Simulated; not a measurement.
H6GeSi2, SMILES `[SiH3][Ge][SiH3]` (excited triplet) (charge 0, multiplicity 3). This triplet is an excited state, 0.32 eV above the relaxed singlet at the level frozen-core SC-NEVPT2@CASSCF(2e,2o)/cc-pVTZ.

Z-matrix (Å, degrees):
```
Ge
Si 1 2.3684
H 2 1.4857 1 107.78
H 2 1.4885 3 109.03 1 -120.87
H 2 1.4887 3 109.16 4 -118.67
Si 1 2.3684 2 127.54 3 176.18
H 6 1.4857 1 107.84 2 -171.84
H 6 1.4884 7 108.97 1 120.98
H 6 1.4888 7 109.20 8 118.68
```
Charge 0, spin multiplicity 3.

Q: Give the natural occupations of the active orbitals, the CASSCF energy and the corrected energy for frozen-core SC-NEVPT2@CASSCF(6e,6o)/cc-pVTZ // PBE0-D3(BJ)/def2-TZVP run with an electronic-structure code.

A: 
```yaml
natural_occupations: 1.99, 1.97, 1.00, 1.00, 0.03, 0.02
CASSCF energy: -2656.7732 Ha
corrected_energy: -2657.1596 Ha
```
